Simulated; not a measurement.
Q: Coulomb parameter of the 5f shell of neutral berkelium in the model configuration [Rn] 5f7.5 6d1.5 7s2, as a second difference U = [E(n + 0.25) + E(n - 0.25) - 2 E(n)] / (0.25)^2 with all orbitals relaxed. "Bare": the charge of the atom changes with n. "Screened": the 6d shell takes up the change at fixed total charge, which measures U(5f,5f) + U(6d,6d) - 2 U(5f,6d). Method: scalar-relativistic Kohn-Sham, SCAN, spin-unpolarised, spherical densities, finite nucleus; meta-GGA in the generalised Kohn-Sham scheme; Fermi nuclear charge, rms radius 5.82 fm (estimated from 0.836 A^(1/3) + 0.57 fm); computed with a radial shooting solver on a logarithmic mesh with Libxc functionals. Estimate both.

A: U(bare) = 10.928 eV, U(screened by 6d) = 3.014 eV, against the Slater integral F0(5f,5f) = 21.401 eV with frozen orbitals. The step up makes a negative ion, whose loosely bound charge lowers the bare value.

Time and hardware: 5 timed runs behind this needed 0.17 to 0.18 s of wall time each (median 0.17 s), on one thread (processor not recorded).
